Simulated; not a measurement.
`C[N](C)[InH][OH]` + `CB(Cl)Cl` → `[OH][InH][B](Cl)Cl` + `CN(C)C`  (formal exchange of groups at the In–N bond)

Computed with an electronic-structure code on PBE0-D4/def2-TZVP structures; ΔE is electronic, products minus reactants. CBS: MP2 limit from def2 TZ/QZ plus the TZ coupled-cluster correction, frozen cores. Functionals use def2-TZVPP. Elements past krypton have def2 core potentials. For In outer-core shells are correlated without core-valence functions, which leaves a few kJ/mol of doubt a bond. Each species was taken in one conformer, which may not be the lowest.

```json
{"species": "`C[N](C)[InH][OH]`", "PBE-D4 energy (Eh)": "-400.97051"}
{"species": "`CB(Cl)Cl`", "PBE-D4 energy (Eh)": "-984.83697"}
{"species": "`[OH][InH][B](Cl)Cl`", "PBE-D4 energy (Eh)": "-1211.47585"}
{"species": "`CN(C)C`", "PBE-D4 energy (Eh)": "-174.30158"}
```

Problem. Work out ΔE.

Solution. ΔE = (-1211.47585) + (-174.30158) − (-400.97051) − (-984.83697) = 0.03005 Eh = +78.9 kJ/mol. CCSD(T)/CBS gives +91.5 kJ/mol.

Largest T1 diagnostic among the species: 0.016.

Leaving LDA and LC-ωPBE aside and taking each functional with its dispersion term where it has one, the values, not all of them listed here, spread over 15.7 kJ/mol, from revPBE-D4 to B97M-V. At CCSD(T), def2-SVP lies −6.7 kJ/mol from the extrapolated value and def2-TZVPP −4.4 kJ/mol. From BLYP to BHLYP (50 % exact exchange), in def2-TZVPP and without D4, ΔE moves by +4.5 kJ/mol.

Wall-clock times of runs on species here: PBE0-D4/def2-TZVP vibrational analysis (4 runs), 52 s to 2.4 min each. They ran on 2 to 4 threads of various AMD EPYC, Arm Neoverse and Intel Xeon processors, plus one NVIDIA H100 GPU for one of the runs. Shared hosts and GPUs; development build.
